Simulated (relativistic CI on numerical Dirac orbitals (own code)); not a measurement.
**Slater and spin-orbit integrals, Rg CXI**

Computed by Dirac equation for one electron, model QED (radiative potential, 1s self-energy scaled to tabulated hydrogen-like ionisation energies) (own radial code, finite nucleus).

Slater integrals F^k, G^k are unscaled and averaged over j, outside the closed core (none); ζ comes from projecting the Hamiltonian with its Breit term on Σ l·s of the shell.

- 2p: ζ(2p) = 6.4687e+07 cm⁻¹; <r>(2p) = 0.03788, <r^2>(2p) = 0.001813 (bohr units).
- 3p: ζ(3p) = 1.9267e+07 cm⁻¹; <r>(3p) = 0.09812, <r^2>(3p) = 0.01137 (bohr units).
- 3d: ζ(3d) = 2.4727e+06 cm⁻¹; <r>(3d) = 0.08941, <r^2>(3d) = 0.009218 (bohr units).

Averages of the first 10 configurations, taken without configuration mixing, which lowers the lowest level and can move excited configurations by several eV; other configurations of the list can lie among them:

```csv
Configuration,Parity,States,Average energy above the lowest level (eV)
1s,even,2,0
2s,even,2,153875
2p,odd,6,161537
3s,even,2,186083
3p,odd,6,188370
3d,even,10,190017
4s,even,2,196802
4p,odd,6,197746
4d,even,10,198432
4f,odd,14,198649
```

Timing: a run of the calculation behind this took 1.6 s on one thread (processor not recorded).
